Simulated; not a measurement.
Valence configurations of Bk III (all share [Rn]). Method: scalar-relativistic Kohn-Sham, BLYP, spin-polarised, spherical densities, finite nucleus; open shells are filled with parallel spins first (spin-orbit coupling, left out, can overturn this in heavy ions); Fermi nuclear charge, rms radius 5.82 fm (estimated from 0.836 A^(1/3) + 0.57 fm); computed with a radial shooting solver on a logarithmic mesh with Libxc functionals. Energies are relative to 5f9; eigenvalues in eV for spin up.

valence	E (eV)	moment (Bohr magnetons)	e(5f)	e(6d)	e(7p)	e(7s)
5f9	0.000	5	-18.544	-	-	-
5f8.5 7p0.5	3.353	6	-22.127	-	-11.342	-
5f8 6d1	3.291	7	-22.741	-15.050	-	-
5f8 6d0.5 7s0.5	2.578	7	-23.539	-15.575	-	-16.953
5f8 7p1	7.814	7	-25.843	-	-12.322	-
5f8 7s1	1.916	7	-24.351	-	-	-17.378

NIST lists [Rn] 5f9 as the ground configuration; this level of theory agrees among the configurations tried. The energies are those of spherical high-spin densities, not of single terms.

Time and hardware: 6 timed runs behind this took 0.37 to 0.4 s of wall time each (median 0.39 s), on one thread (processor not recorded).
